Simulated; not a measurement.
The mean radii <r> (bohr) of the occupied orbitals of an atom or ion are listed with their occupations. All-electron calculation, Dirac Kohn-Sham, PBE, spin-unpolarised, spherical densities, point nucleus. Program: a radial shooting solver on a logarithmic mesh with Libxc functionals.

| orbital | occ. | <r> |
|---|---|---|
| 1s1/2 | 2 | 0.01157 |
| 2s1/2 | 2 | 0.04770 |
| 2p1/2 | 2 | 0.03802 |
| 2p3/2 | 4 | 0.04974 |
| 3s1/2 | 2 | 0.1251 |
| 3p1/2 | 2 | 0.1168 |
| 3p3/2 | 4 | 0.1377 |
| 3d3/2 | 4 | 0.1180 |
| 3d5/2 | 6 | 0.1240 |
| 4s1/2 | 2 | 0.2695 |
| 4p1/2 | 2 | 0.2665 |
| 4p3/2 | 4 | 0.3060 |
| 4d3/2 | 4 | 0.2991 |
| 4d5/2 | 6 | 0.3103 |
| 4f5/2 | 6 | 0.2921 |
| 4f7/2 | 8 | 0.2974 |
| 5s1/2 | 2 | 0.5454 |
| 5p1/2 | 2 | 0.5611 |
| 5p3/2 | 4 | 0.6439 |
| 5d3/2 | 4 | 0.7008 |
| 5d5/2 | 6 | 0.7289 |
| 6s1/2 | 2 | 1.207 |
| 6p1/2 | 2 | 1.349 |
| 6p3/2 | 4 | 1.656 |
| 5f5/2 | 6 | 1.039 |
| 5f7/2 | 8 | 1.088 |
| 7s1/2 | 2 | 3.759 |

Name the element and its charge. Open shells, if any, fill j = l - 1/2 first.

Answer. Z = 102, nobelium, charge 0: No in [Rn] 5f14 7s2. The 1s radius gives Z: for a bare nucleus <r> = (2 gamma + 1)/(2Z) with gamma = sqrt(1 - (Z/c)^2), 0.01145 bohr for Z = 102, and screening makes it slightly larger (0.01157 here). The occupations add up to 102, and the charge is Z minus that.

Timing: the calculation behind this took 0.26 s of wall time on one thread (processor not recorded).
